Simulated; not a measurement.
The numbers below are computed, except where a source is named.
Ionisation ladder of oxygen, from O to O7+. Each ion is in the ground configuration listed by NIST, and IE = E(next ion) - E(this ion), with E = 0 for the bare nucleus. Code: a radial shooting solver on a logarithmic mesh with Libxc functionals. Model: scalar-relativistic Kohn-Sham, PBEsol, spin-polarised, spherical densities, finite nucleus; open shells are filled with parallel spins first; Fermi nuclear charge, rms radius 2.6991 fm.

species  configuration  E (hartree)  IE, Delta-SCF (eV)  -e(HOMO) (eV)     HOMO  IE, NIST (eV)       kind  error (eV)
O         [He] 2s2 2p4    -74.80534              13.535          7.099  2p down         13.618       exp.      -0.083
O+        [He] 2s2 2p3    -74.30795              35.406         26.289    2p up         35.121       exp.      +0.285
O2+       [He] 2s2 2p2    -73.00679              55.365         44.979    2p up         54.936  semi-emp.      +0.429
O3+       [He] 2s2 2p1    -70.97218              77.421         66.111    2p up         77.414       exp.      +0.007
O4+           [He] 2s2    -68.12702              112.23         102.38       2s         113.90       exp.        -1.7
O5+           [He] 2s1    -64.00263              138.14         127.92    2s up         138.12  semi-emp.        0.0
O6+               [He]    -58.92618              736.01         690.06       1s         739.33     theory        -3.3
O7+                1s1    -31.87839              867.46         818.15    1s up         871.41     theory        -4.0

Reference values: NIST Atomic Spectra Database (exp. = measured, semi-emp. = semi-empirical, theory = theoretical value adopted there). The ionisation energy per charge of the ion left behind rises most, in proportion, at O6+ ([He]), from 23.023 to 105.14 eV. Against the entries that are not theoretical the mean signed error is -0.1 % and the largest -1.5 %. Open shells are spherical and high-spin; term and fine-structure splittings are not resolved.

Run times: 8 timed runs behind this took 0.03 to 3.5 s of wall time each (median 0.06 s), on one thread (processor not recorded).
